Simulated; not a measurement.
Correlation energies from several functionals, in hartree. Species: Hg+ [Xe] 4f14 5d10 6s1; O4+ [He] 2s2; Pd [Kr] 4d10. All-electron calculation, non-relativistic Kohn-Sham, PBE, spin-polarised, spherical densities, point nucleus. Program: a radial shooting solver on a logarithmic mesh with Libxc functionals. Every spin shell is full or empty, so the densities are truly spherical. Functionals are evaluated on that one density, not self-consistently.

| functional | Hg+ | O4+ | Pd |
|---|---|---|---|
| PW92 | -8.2787 | -0.30772 | -4.3417 |
| VWN5 | -8.3126 | -0.30914 | -4.3608 |
| PZ | -8.2848 | -0.30716 | -4.3395 |
| Wigner | -4.2706 | -0.20650 | -2.4561 |
| Chachiyo | -8.1880 | -0.30179 | -4.2824 |
| PBEsol | -5.4567 | -0.12483 | -2.7350 |
| PW91 | -5.2314 | -0.11696 | -2.6075 |
| OP (B88) | -4.2309 | -0.13401 | -2.2471 |
| TPSS | -4.8741 | -0.10277 | -2.4162 |

Cost: 3 timed runs behind this took 0.12 to 0.42 s of wall time each, on one thread (processor not recorded).
